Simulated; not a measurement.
Consider the formal hydrolysis of a C–Br bond: `FC([SiH3])Br` + H₂O → `OC(F)[SiH3]` + HBr.

Isolated molecules relaxed with PBE0-D4/def2-TZVP; ΔE leaves out vibrations. CBS: MP2 limit from def2 TZ/QZ plus the TZ coupled-cluster correction, frozen cores. This one scheme is used for every species. DFT in def2-TZVPP. B3LYP here is the variant with VWN-RPA as its local correlation; programs differ in this. For Br outer-core shells are correlated without core-valence functions, which leaves a few kJ/mol of doubt a bond. Scalar relativity is left out up to krypton. Each species was taken in one conformer, which may not be the lowest.

`FC([SiH3])Br`:

Cartesian coordinates in Å:
```
F -1.617 1.049 -0.144
C -0.921 -0.125 -0.089
Si 0.959 0.177 -0.101
Br -1.380 -1.071 1.556
H -1.282 -0.774 -0.889
H 1.305 0.926 -1.336
H 1.626 -1.146 -0.099
H 1.311 0.963 1.103
```

H₂O:

Z-matrix (Å, degrees):
```
O
H 1 0.960
H 1 0.960 2 105.1
```

`OC(F)[SiH3]`:

Cartesian coordinates in Å:
```
O -0.360 -1.585 -0.107
C -0.019 -0.438 0.575
F -1.025 -0.107 1.486
Si 0.169 0.995 -0.678
H -0.314 -2.341 0.488
H 0.882 -0.582 1.187
H -1.087 1.122 -1.453
H 0.444 2.241 0.080
H 1.311 0.695 -1.578
```

HBr:

```xyz
2

Br   -0.402   -0.348   -0.471
H     0.402    0.348    0.471
```

```tsv
level	ΔE (kJ/mol)
PBE0-D4	2.8
B3LYP	-3.0
```

Task: What does CCSD(T)/CBS give? (Estimate.)

Result: Computed: +10.0 kJ/mol. The listed levels differ from it by -7.2, -13.0 kJ/mol.

Largest T1 diagnostic among the species: 0.012.

In def2-TZVPP, CCSD(T) changes the Hartree–Fock value by +16.1 kJ/mol (the triples alone add +2.9 kJ/mol) and MP2 changes it by +23.8 kJ/mol. The D4 term adds +4.9 kJ/mol with B3LYP and +2.5 kJ/mol with PBE0; it sums over pairs of atoms, weighted by their polarisabilities, and B3LYP, whose exchange is more repulsive, gets the larger term.

CCSD(T)/CBS has its own doubt, a few kJ/mol and more with outer-core shells, so smaller differences from it don't rank the levels.

Wall-clock times of runs on species here (2 to 9 atoms): PBE0-D4/def2-TZVPP single point (4 runs), 0.2 to 3.3 s each on 2 to 4 threads; PBE0-D4/def2-TZVP vibrational analysis (3 runs), 0.8 s to 2.2 min each on 2 threads; PBE0-D4/def2-TZVP relaxation (4 runs), 0.8 to 28 s each on 2 to 4 threads; CCSD(T)/def2-TZVPP single point (4 runs), 0.3 s to 1.7 min each on 2 to 4 threads. They ran on AMD EPYC 7R13 or Arm Neoverse V1 (where recorded). Some hosts were shared with other jobs. The program was a development build.
